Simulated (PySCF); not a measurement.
PySCF job for C₃H₈FNSi, SMILES N(/CC)=C\[SiH2]F, PBE/def2-TZVP. Geometry optimised at PBE0-D3(BJ)/def2-SVP. The structure was generated by enumeration; whether it is a known compound was not checked. Other conformers were not sampled.

```python
import numpy as np
from pyscf import gto, scf, dft, lo
from pyscf.data import radii
from pyscf.prop.polarizability import rks as pol

mol = gto.M(
    atom='''
    C    -3.08719109   -0.96766522    0.30400793
    C    -1.79913686   -0.93886827    1.11000640
    N    -0.66026798   -0.75708415    0.24592328
    C     0.11651954    0.23070125    0.42511396
    Si    1.54948506    0.33999479   -0.78702510
    F     2.43173258    1.66562390   -0.43945829
    H    -3.26173597    0.00007423   -0.19021140
    H    -3.94782073   -1.18107358    0.95487712
    H    -3.03668110   -1.74168148   -0.47560533
    H    -1.67006766   -1.91037313    1.61859407
    H    -1.84522728   -0.15708251    1.89713151
    H    -0.04936028    0.96779536    1.24424947
    H     2.43359564   -0.84950858   -0.65358771
    H     1.03963973    0.47588979   -2.17820425
    ''',
    basis='def2-TZVP',
    charge=0,
    spin=0,
    max_memory=1600,
    verbose=4,
)
mf = dft.RKS(mol, xc='pbe').density_fit(auxbasis='def2-universal-jkfit')
mf.grids.level = 3
mf.conv_tol = 1e-10
mf.max_cycle = 100
mf.kernel()
mf.analyze()

dm = mf.make_rdm1()
dma, dmb = (dm[0], dm[1]) if dm.ndim == 3 else (dm / 2, dm / 2)
S, Zs, sl = mol.intor('int1e_ovlp'), mol.atom_charges(), mol.aoslice_by_atom()[:, 2:]
def atom_sum(d, blocks=sl):
    return np.array([d[p0:p1].sum() for p0, p1 in blocks])
pop = {'Mulliken': (atom_sum(np.diag(dma @ S)), atom_sum(np.diag(dmb @ S)))}
for name, c in (('lowdin', lo.orth_ao(mol, 'lowdin', pre_orth_ao=None)), ('meta_lowdin', lo.orth_ao(mol, 'meta_lowdin'))):
    c = S @ c
    pop[name] = (atom_sum(np.diag(c.T @ dma @ c)), atom_sum(np.diag(c.T @ dmb @ c)))
orbo = mf.mo_coeff[:, mf.mo_occ > 0]
c = S @ lo.vec_lowdin(lo.iao.iao(mol, orbo), S)
ref = lo.iao.reference_mol(mol).aoslice_by_atom()[:, 2:]
pop['IAO'] = (atom_sum(np.diag(c.T @ dma @ c), ref), atom_sum(np.diag(c.T @ dmb @ c), ref))
for name, (a, b) in pop.items():
    print(name, 'charges', (Zs - a - b).round(4), 'spin', (a - b).round(4))
PS, RS = (dma + dmb) @ S, (dma - dmb) @ S
mayer = np.array([[(PS[a:b, c:d] * PS[c:d, a:b].T + RS[a:b, c:d] * RS[c:d, a:b].T).sum() for c, d in sl] for a, b in sl])
c = S @ lo.orth_ao(mol, 'lowdin', pre_orth_ao=None)
wa, wb = c.T @ dma @ c, c.T @ dmb @ c
wiberg = np.array([[2 * (wa[a:b, e:f]**2 + wb[a:b, e:f]**2).sum() for e, f in sl] for a, b in sl])
for i in range(mol.natm):
    for j in range(i):
        if max(mayer[i, j], wiberg[i, j]) > 0.1:
            print(f'bond order {mol.atom_symbol(j)}{j + 1}-{mol.atom_symbol(i)}{i + 1}: Mayer {mayer[i, j]:.3f}, Wiberg (Lowdin) {wiberg[i, j]:.3f}')
# multipoles about the centre of nuclear charge
Zn = np.array([gto.charge(mol.atom_pure_symbol(i)) for i in range(mol.natm)])
O = Zn @ mol.atom_coords() / Zn.sum()
R = mol.atom_coords() - O
with mol.with_common_orig(O):
    r, rr = mol.intor('int1e_r'), mol.intor('int1e_rr').reshape(3, 3, mol.nao, mol.nao)
dip = (Zs @ R - np.einsum('xij,ij->x', r, dma + dmb)) * 2.541746473
q2 = np.einsum('a,ax,ay->xy', Zs, R, R) - np.einsum('xyij,ij->xy', rr, dma + dmb)
quad = (1.5 * q2 - 0.5 * np.trace(q2) * np.eye(3)) * 1.3450342
print('dipole / D', dip.round(4), 'traceless quadrupole (Buckingham) / D A', quad.round(4))
# charges fitted to the electrostatic potential on shells of 1.4 to 2.0 van der Waals radii
rv = radii.VDW[Zn]
leb = dft.LebedevGrid.MakeAngularGrid(50)[:, :3]
pts = np.vstack([p for s in (1.4, 1.6, 1.8, 2.0) for i in range(mol.natm) for p in [mol.atom_coord(i) + s * rv[i] * leb]
                 for p in [p[(np.linalg.norm(p[:, None] - mol.atom_coords(), axis=2) >= s * rv - 1e-6).all(1)]]])
A = 1 / np.linalg.norm(pts[:, None] - mol.atom_coords(), axis=2)
V = A @ Zs - np.hstack([np.einsum('gij,ij->g', mol.intor('int1e_grids', grids=p), dma + dmb) for p in np.array_split(pts, 40)])
n = mol.natm
esp = np.linalg.solve(np.block([[A.T @ A, np.ones((n, 1))], [np.ones((1, n)), np.zeros((1, 1))]]), np.r_[A.T @ V, mol.charge])[:n]
print('ESP charges', esp.round(4))
p = pol.Polarizability(mf)
p.max_cycle_cphf = 60
try:
    alpha = p.polarizability()
except RuntimeError as err:
    print('polarisability failed:', err)
```

Output:

```
PySCF version 2.14.0

[INPUT] verbose = 4
[INPUT] num. atoms = 14
[INPUT] num. electrons = 56
[INPUT] charge = 0
[INPUT] spin (= nelec alpha-beta = 2S) = 0
[INPUT] symmetry False subgroup None
[INPUT] Mole.unit = angstrom
[INPUT] Symbol           X                Y                Z      unit          X                Y                Z       unit  Magmom
[INPUT]  1 C     -3.087191090000  -0.967665220000   0.304007930000 AA   -5.833945654297  -1.828622246067   0.574491727396 Bohr   0.0
[INPUT]  2 C     -1.799136860000  -0.938868270000   1.110006400000 AA   -3.399875926010  -1.774203897344   2.097608092514 Bohr   0.0
[INPUT]  3 N     -0.660267980000  -0.757084150000   0.245923280000 AA   -1.247725651020  -1.430681696749   0.464727646855 Bohr   0.0
[INPUT]  4 C      0.116519540000   0.230701250000   0.425113960000 AA    0.220190018760   0.435962179095   0.803348956129 Bohr   0.0
[INPUT]  5 Si     1.549485060000   0.339994790000  -0.787025100000 AA    2.928102397505   0.642497036879  -1.487261892158 Bohr   0.0
[INPUT]  6 F      2.431732580000   1.665623900000  -0.439458290000 AA    4.595308584382   3.147572997530  -0.830455811270 Bohr   0.0
[INPUT]  7 H     -3.261735970000   0.000074230000  -0.190211400000 AA   -6.163787673943   0.000140274370  -0.359447451770 Bohr   0.0
[INPUT]  8 H     -3.947820730000  -1.181073580000   0.954877120000 AA   -7.460299968581  -2.231905599160   1.804456239413 Bohr   0.0
[INPUT]  9 H     -3.036681100000  -1.741681480000  -0.475605330000 AA   -5.738495606643  -3.291300993427  -0.898763817083 Bohr   0.0
[INPUT] 10 H     -1.670067660000  -1.910373130000   1.618594070000 AA   -3.155970486893  -3.610082011428   3.058699499145 Bohr   0.0
[INPUT] 11 H     -1.845227280000  -0.157082510000   1.897131510000 AA   -3.486974196776  -0.296842922859   3.585058976183 Bohr   0.0
[INPUT] 12 H     -0.049360280000   0.967795360000   1.244249470000 AA   -0.093277410632   1.828868175025   2.351290728935 Bohr   0.0
[INPUT] 13 H      2.433595640000  -0.849508580000  -0.653587710000 AA    4.598829257536  -1.605338556668  -1.235101770282 Bohr   0.0
[INPUT] 14 H      1.039639730000   0.475889790000  -2.178204250000 AA    1.964634357917   0.899301368577  -4.116209475864 Bohr   0.0

nuclear repulsion = 282.664663628861
number of shells = 100
number of NR pGTOs = 357
number of NR cGTOs = 240
basis = def2-TZVP
ecp = {}


[settings echo left out]
init E= -563.109375805102
  HOMO = -0.283390482423548  LUMO = -0.124320775272977  gap/eV = 4.32851
cycle= 1 E= -562.793565875677  delta_E= 0.316  |g|= 0.723  |ddm|= 2.78
  HOMO = -0.149639565389066  LUMO = -0.0300787092460725  gap/eV = 3.25342
cycle= 2 E= -562.476994239952  delta_E= 0.317  |g|= 1.51  |ddm|= 1.81
  HOMO = -0.214970366512334  LUMO = -0.0707570425647984  gap/eV = 3.92424
cycle= 3 E= -562.882966422537  delta_E= -0.406  |g|= 0.25  |ddm|=  1.3
  HOMO = -0.215362239204815  LUMO = -0.0807320358270189  gap/eV = 3.66347
cycle= 4 E= -562.894186818738  delta_E= -0.0112  |g|= 0.115  |ddm|= 0.194
  HOMO = -0.22362024572716  LUMO = -0.0832026085988744  gap/eV = 3.82096
cycle= 5 E= -562.896477347957  delta_E= -0.00229  |g|= 0.0582  |ddm|= 0.102
  HOMO = -0.219239174302894  LUMO = -0.0800240476966039  gap/eV = 3.78824
cycle= 6 E= -562.897180732332  delta_E= -0.000703  |g|= 0.00854  |ddm|= 0.0478
  HOMO = -0.219795513710545  LUMO = -0.0806123359442736  gap/eV = 3.78737
cycle= 7 E= -562.897199505219  delta_E= -1.88e-05  |g|= 0.00171  |ddm|= 0.00756
  HOMO = -0.219703800890421  LUMO = -0.0805149692234082  gap/eV = 3.78752
cycle= 8 E= -562.897200155325  delta_E= -6.5e-07  |g|= 0.000409  |ddm|= 0.00182
  HOMO = -0.219698358116134  LUMO = -0.0805114575619967  gap/eV = 3.78747
cycle= 9 E= -562.89720019231  delta_E= -3.7e-08  |g|= 0.0001  |ddm|= 0.00043
  HOMO = -0.219699081484479  LUMO = -0.0805135733775515  gap/eV = 3.78743
cycle= 10 E= -562.897200194688  delta_E= -2.38e-09  |g|= 3.53e-05  |ddm|= 0.000105
  HOMO = -0.219702752558529  LUMO = -0.0805164444305646  gap/eV = 3.78745
cycle= 11 E= -562.897200194941  delta_E= -2.53e-10  |g|= 1.49e-05  |ddm|= 3.66e-05
  HOMO = -0.219701948261487  LUMO = -0.0805155784242046  gap/eV = 3.78745
cycle= 12 E= -562.897200194997  delta_E= -5.62e-11  |g|= 1.61e-06  |ddm|= 1.32e-05
  HOMO = -0.219701614542551  LUMO = -0.0805153255631907  gap/eV = 3.78745
Extra cycle  E= -562.897200194995  delta_E= 1.59e-12  |g|= 2.21e-06  |ddm|= 3.54e-06
converged SCF energy = -562.897200194995
**** SCF Summaries ****
Total Energy =                        -562.897200194995094
Nuclear Repulsion Energy =             282.664663628860637
One-electron Energy =                -1335.792829253171703
Two-electron Energy =                  490.230965429315916
Two-electron Coulomb Energy =          547.325366823925833
DFT Exchange-Correlation Energy =      -57.094401394609910
HOMO-LUMO gap [eV] =                     3.787451838108634
**** MO energy ****
MO #1   energy= -65.4330514726316  occ= 2
MO #2   energy= -24.241463662125   occ= 2
[...]
pop of  2 N 4dxy          0.00015
pop of  2 N 4dyz          0.00008
pop of  2 N 4dz^2         0.00006
pop of  2 N 4dxz          0.00016
pop of  2 N 4dx2-y2       0.00008
pop of  2 N 4f-3          0.00023
pop of  2 N 4f-2          0.00017
pop of  2 N 4f-1          0.00013
pop of  2 N 4f+0          0.00014
pop of  2 N 4f+1          0.00021
pop of  2 N 4f+2          0.00009
pop of  2 N 4f+3          0.00048
pop of  3 C 1s            1.99986
pop of  3 C 2s            1.08106
pop of  3 C 3s            0.00385
pop of  3 C 4s            0.00363
pop of  3 C 5s            0.00044
pop of  3 C 2px           1.05427
pop of  3 C 2py           0.98177
pop of  3 C 2pz           1.07013
pop of  3 C 3px           0.00350
pop of  3 C 3py           0.00599
pop of  3 C 3pz           0.00280
pop of  3 C 4px           0.00114
pop of  3 C 4py           0.00089
pop of  3 C 4pz           0.00065
pop of  3 C 3dxy          0.00173
pop of  3 C 3dyz          0.00131
pop of  3 C 3dz^2         0.00088
pop of  3 C 3dxz          0.00330
pop of  3 C 3dx2-y2       0.00203
pop of  3 C 4dxy          0.00024
pop of  3 C 4dyz          0.00029
pop of  3 C 4dz^2         0.00021
pop of  3 C 4dxz          0.00040
pop of  3 C 4dx2-y2       0.00030
pop of  3 C 4f-3          0.00031
pop of  3 C 4f-2          0.00032
pop of  3 C 4f-1          0.00053
pop of  3 C 4f+0          0.00023
pop of  3 C 4f+1          0.00038
pop of  3 C 4f+2          0.00058
pop of  3 C 4f+3          0.00060
pop of  4 Si 1s           1.99998
pop of  4 Si 2s           1.99956
pop of  4 Si 3s           1.02658
pop of  4 Si 4s           0.00780
pop of  4 Si 5s           0.00042
pop of  4 Si 2px          1.99979
pop of  4 Si 2py          1.99978
pop of  4 Si 2pz          1.99980
pop of  4 Si 3px          0.63653
pop of  4 Si 3py          0.55129
pop of  4 Si 3pz          0.78464
pop of  4 Si 4px          0.01359
pop of  4 Si 4py          0.01429
pop of  4 Si 4pz          0.01179
pop of  4 Si 5px          0.00121
pop of  4 Si 5py          0.00128
pop of  4 Si 5pz          0.00069
pop of  4 Si 6px          0.00013
pop of  4 Si 6py          0.00014
pop of  4 Si 6pz          0.00010
pop of  4 Si 3dxy         0.00836
pop of  4 Si 3dyz         0.00769
pop of  4 Si 3dz^2        0.00793
pop of  4 Si 3dxz         0.00852
pop of  4 Si 3dx2-y2      0.01228
pop of  4 Si 4dxy         0.00428
pop of  4 Si 4dyz         0.00082
pop of  4 Si 4dz^2        0.00303
pop of  4 Si 4dxz         0.00188
pop of  4 Si 4dx2-y2      0.00141
pop of  4 Si 4f-3         0.00067
pop of  4 Si 4f-2         0.00043
pop of  4 Si 4f-1         0.00030
pop of  4 Si 4f+0         0.00046
pop of  4 Si 4f+1         0.00083
pop of  4 Si 4f+2         0.00007
pop of  4 Si 4f+3         0.00081
pop of  5 F 1s            1.99995
pop of  5 F 2s            1.84843
pop of  5 F 3s            0.00182
pop of  5 F 4s            0.00047
pop of  5 F 5s            0.00004
pop of  5 F 2px           1.88232
pop of  5 F 2py           1.82346
pop of  5 F 2pz           1.91747
pop of  5 F 3px           0.00196
pop of  5 F 3py           0.00125
pop of  5 F 3pz           0.00244
pop of  5 F 4px           0.00034
pop of  5 F 4py           0.00067
pop of  5 F 4pz           0.00016
pop of  5 F 3dxy          0.00280
pop of  5 F 3dyz          0.00140
pop of  5 F 3dz^2         0.00102
pop of  5 F 3dxz          0.00066
pop of  5 F 3dx2-y2       0.00184
pop of  5 F 4dxy          0.00052
pop of  5 F 4dyz          0.00024
pop of  5 F 4dz^2         0.00019
pop of  5 F 4dxz          0.00011
pop of  5 F 4dx2-y2       0.00030
pop of  5 F 4f-3          0.00005
pop of  5 F 4f-2          0.00004
pop of  5 F 4f-1          0.00004
pop of  5 F 4f+0          0.00003
pop of  5 F 4f+1          0.00002
pop of  5 F 4f+2          0.00001
pop of  5 F 4f+3          0.00009
pop of  6 H 1s            0.87604
pop of  6 H 2s            0.00397
pop of  6 H 3s            0.00241
pop of  6 H 2px           0.00007
pop of  6 H 2py           0.00043
pop of  6 H 2pz           0.00018
pop of  7 H 1s            0.87289
pop of  7 H 2s            0.00372
pop of  7 H 3s            0.00234
pop of  7 H 2px           0.00045
pop of  7 H 2py           0.00007
pop of  7 H 2pz           0.00020
pop of  8 H 1s            0.86838
pop of  8 H 2s            0.00463
pop of  8 H 3s            0.00254
pop of  8 H 2px           0.00006
pop of  8 H 2py           0.00029
pop of  8 H 2pz           0.00034
pop of  9 H 1s            0.86499
pop of  9 H 2s            0.00459
pop of  9 H 3s            0.00262
pop of  9 H 2px           0.00018
pop of  9 H 2py           0.00053
pop of  9 H 2pz           0.00018
pop of  10 H 1s           0.90921
pop of  10 H 2s           0.00475
pop of  10 H 3s           0.00250
pop of  10 H 2px          0.00021
pop of  10 H 2py          0.00037
pop of  10 H 2pz          0.00039
pop of  11 H 1s           0.90701
pop of  11 H 2s           0.00595
pop of  11 H 3s           0.00298
pop of  11 H 2px          0.00017
pop of  11 H 2py          0.00038
pop of  11 H 2pz          0.00048
pop of  12 H 1s           1.08556
pop of  12 H 2s           0.00416
pop of  12 H 3s           0.00094
pop of  12 H 2px          0.00173
pop of  12 H 2py          0.00254
pop of  12 H 2pz          0.00012
pop of  13 H 1s           1.08513
pop of  13 H 2s           0.00419
pop of  13 H 3s           0.00094
pop of  13 H 2px          0.00059
pop of  13 H 2py          0.00024
pop of  13 H 2pz          0.00355
 [note: PySCF takes these on meta-Lowdin orbitals]
 ** Mulliken atomic charges  **
charge of    0C =     -0.34297
charge of    1C =     -0.10281
charge of    2N =     -0.19516
charge of    3C =     -0.22362
charge of    4Si =      0.89084
charge of    5F =     -0.49013
charge of    6H =      0.11692
charge of    7H =      0.12033
charge of    8H =      0.12377
charge of    9H =      0.12690
charge of   10H =      0.08258
charge of   11H =      0.08303
charge of   12H =     -0.09504
charge of   13H =     -0.09464
Dipole moment(X, Y, Z, Debye): -1.61973, -0.49872,  0.94928
Mulliken charges [-0.3407 -0.0604 -0.14   -0.1882  0.4932 -0.3055  0.1148  0.116   0.1209
  0.1112  0.0654  0.0843 -0.0356 -0.0354] spin [0. 0. 0. 0. 0. 0. 0. 0. 0. 0. 0. 0. 0. 0.]
lowdin charges [-0.3157 -0.3357  0.1198 -0.3497  0.2103 -0.0078  0.1232  0.1258  0.1266
  0.1407  0.1178  0.1105 -0.0331 -0.0329] spin [0. 0. 0. 0. 0. 0. 0. 0. 0. 0. 0. 0. 0. 0.]
meta_lowdin charges [-0.343  -0.1028 -0.1952 -0.2236  0.8908 -0.4901  0.1169  0.1203  0.1238
  0.1269  0.0826  0.083  -0.095  -0.0946] spin [0. 0. 0. 0. 0. 0. 0. 0. 0. 0. 0. 0. 0. 0.]
IAO charges [-0.4277 -0.1518 -0.2269 -0.284   1.0521 -0.527   0.1465  0.1493  0.1541
  0.1572  0.1091  0.107  -0.1292 -0.1287] spin [0. 0. 0. 0. 0. 0. 0. 0. 0. 0. 0. 0. 0. 0.]
bond order C1-C2: Mayer 1.009, Wiberg (Lowdin) 1.307
bond order C1-N3: Mayer -0.013, Wiberg (Lowdin) 0.140
bond order C2-N3: Mayer 0.949, Wiberg (Lowdin) 1.341
bond order C2-C4: Mayer 0.056, Wiberg (Lowdin) 0.299
bond order N3-C4: Mayer 1.834, Wiberg (Lowdin) 2.288
bond order N3-Si5: Mayer 0.090, Wiberg (Lowdin) 0.272
bond order C4-Si5: Mayer 0.964, Wiberg (Lowdin) 1.122
bond order Si5-F6: Mayer 1.106, Wiberg (Lowdin) 1.719
bond order C1-H7: Mayer 0.965, Wiberg (Lowdin) 0.905
bond order C1-H8: Mayer 0.959, Wiberg (Lowdin) 0.900
bond order C1-H9: Mayer 0.964, Wiberg (Lowdin) 0.902
bond order C2-H10: Mayer 0.935, Wiberg (Lowdin) 0.843
bond order C2-H11: Mayer 0.932, Wiberg (Lowdin) 0.849
bond order N3-H12: Mayer 0.033, Wiberg (Lowdin) 0.101
bond order C4-H12: Mayer 0.905, Wiberg (Lowdin) 0.858
bond order Si5-H13: Mayer 0.925, Wiberg (Lowdin) 0.929
bond order Si5-H14: Mayer 0.926, Wiberg (Lowdin) 0.929
dipole / D [-1.6197 -0.4987  0.9493] traceless quadrupole (Buckingham) / D A [[-0.0247 -3.1259 -2.261 ]
 [-3.1259 -2.6665 -0.8168]
 [-2.261  -0.8168  2.6911]]
ESP charges [-0.4316  0.334  -0.4759  0.1527  0.3289 -0.238   0.1378  0.0999  0.1237
  0.0365 -0.037   0.0518 -0.0436 -0.0391]
Isotropic polarizability 74.3316080504
Polarizability anisotropy 21.9055113518
 [note: PySCF takes this from the diagonal elements only, so it depends on the axes; the off-diagonal elements here (xy 11.74, xz -10.50, yz -0.60 bohr^3) make the rotationally invariant anisotropy larger]
```

The calculation finished and met its thresholds.

Cost: around 120 core-seconds (rough).
